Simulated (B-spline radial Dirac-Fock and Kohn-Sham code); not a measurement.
Ac 5s: cross section and angular parameters

System: atomic actinium, [Rn] 6d1 7s2; threshold 272.0 eV (tabulated edge). Method: Dirac-Hartree-Slater photoionisation with a Latter tail; cross sections with all multipoles, angular parameters from the dipole term and its interference with E2. Computed with a radial finite-basis atomic code.

For linearly polarised light dσ/dΩ = σ/(4π) [1 + β P₂(cos θ) + (δ + γ cos²θ) sin θ cos φ], with θ from the polarisation vector and φ the angle between the beam and the projection of the electron momentum on the plane normal to the polarisation.

```tsv
hν (eV)	σ (kb)	β	γ
319	50.8	0.784	0.054
355	47.8	0.970	0.156
405	43.3	1.138	0.258
523	35.0	1.368	0.413
582	31.5	1.437	0.463
659	27.5	1.501	0.513
668	27.1	1.507	0.518
684	?	?	?
800	21.7	1.574	0.569
1150	13.4	1.668	0.613
1253.6	12.0	1.688	0.617
1430	9.93	1.714	0.616
1486.9	9.38	1.721	0.614
2000	5.95	1.760	0.567
2430	4.40	1.782	0.515
2710	3.71	1.793	0.479
2720	3.68	1.793	0.477
3520	2.42	1.816	0.370
4090	1.88	1.827	0.295
5414.7	1.16	1.845	0.143
5980	0.978	1.850	0.088
6340	0.882	1.853	0.056
7140	0.713	1.859	-0.006
15000	0.176	1.884	-0.187
```

Problem. Give the values at 684 eV.

Solution. σ = 26.3 kb, β = 1.517, γ = 0.526.
